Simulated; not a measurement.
`C=C[SiH](F)C#N`. Total charge 0; spin multiplicity 1.

```xyz
10

C    -0.271   -0.007   -1.831
C     0.384   -0.414   -0.747
Si   -0.337   -0.263    0.935
F    -1.759    0.445    0.846
C     0.744    0.822    1.976
N     1.454    1.469    2.612
H    -1.258    0.441   -1.768
H     0.152   -0.101   -2.826
H     1.373   -0.855   -0.859
H    -0.480   -1.539    1.663
```

Task: What are the harmonic wavenumbers in cm⁻¹ at PBE0-D4/def2-TZVP (finite differences of forces, unscaled)? (Estimate.)

Result: The calculation gave: 71, 117, 173, 186, 332, 362, 415, 530, 610, 699, 815, 838, 922, 1023, 1024, 1040, 1292, 1446, 1671, 2273, 2337, 3142, 3155, 3229.

Task: Is this a minimum?

Result: Yes, all 24 modes are real.

Task: Give the ideal-gas thermochemistry at 298.15 K and 1 bar (rigid rotor, harmonic oscillator; point group C1, symmetry number 1).

Result: Zero-point energy 165.7 kJ/mol; H(298) − E = 187.4 kJ/mol; entropy 354.1 J/(mol·K), of which translation 166.4, rotation 115.1, vibration 72.6; G(298) − E = 81.8 kJ/mol. Modes under 100 cm⁻¹ are hindered rotations or soft bends, so the harmonic entropy is rough.

Task: And at 400, 500, 600, 800 and 1000 K?

Result: 
```csv
T (K),H − E (kJ/mol),S (J/mol/K),G − E (kJ/mol)
400,199.6,389.2,43.9
500,213.3,419.7,3.4
600,228.3,447.0,-39.9
800,261.4,494.6,-134.2
1000,297.6,534.9,-237.3
```

Task: Rotational constants (cm⁻¹)?

Result: 0.1564, 0.06533, 0.0525.

Wall times of runs on this molecule (10 atoms): PBE0-D4/def2-TZVP relaxation, 35 s; PBE0-D4/def2-TZVP vibrational analysis, 2.6 min. They ran on 4 threads of Arm Neoverse V2. The hosts were shared, so the times are rough. The program was a development build.
